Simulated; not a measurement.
Computed with an electronic-structure code on PBE0-D4/def2-TZVP structures; ΔE is electronic, products minus reactants. CCSD(T)/CBS is the MP2 limit (def2-TZVPP, def2-QZVPP) plus CCSD(T) − MP2 in def2-TZVPP, frozen cores. This one scheme is used for every species. Functionals use def2-TZVPP.

Consider the hydrogenolysis of the Si–Cl bond: `CC#C[SiH2]Cl` + H₂ → `CC#C[SiH3]` + HCl.

```tsv
level	ΔE (kJ/mol)
ωB97X-V	75.0
PBE	72.6
r2SCAN	80.6
HF/def2-TZVPP	64.6
HF/def2-QZVPP	64.9
SCS-MP2/def2-QZVPP	80.0
HF/CBS(def2)	65.0
MP2/CBS(def2)	88.5
```

**Question.** What does CCSD(T)/CBS give? (Estimate.)

**Answer.** The calculation gave: +77.7 kJ/mol. The listed levels differ from it by -2.7, -5.1, 2.9, -13.1, -12.8, 2.3, -12.7, 10.8 kJ/mol.

Largest T1 diagnostic among the species: 0.012.

The D4 term adds +6.9 kJ/mol with B3LYP and +3.7 kJ/mol with PBE0; it sums over pairs of atoms, weighted by their polarisabilities, and B3LYP, whose exchange is more repulsive, gets the larger term. In def2-TZVPP, CCSD(T) changes the Hartree–Fock value by +7.2 kJ/mol (the triples alone add +3.4 kJ/mol) and MP2 changes it by +18.0 kJ/mol.

B3LYP here is the variant with VWN-RPA as its local correlation; programs differ in this.

CCSD(T)/CBS has its own doubt, a few kJ/mol and more with outer-core shells, so smaller differences from it don't rank the levels.

Wall times of runs on species here (2 to 10 atoms): CCSD(T)/def2-QZVPP single point (2 runs), 0.15 to 0.95 s each on 2 threads; CCSD(T)/def2-TZVPP single point (4 runs), 0.1 s to 1.9 min each on 2 to 4 threads. The processor was Arm Neoverse V1 (where recorded). Some hosts were shared, so the times are rough. The program was a development build.
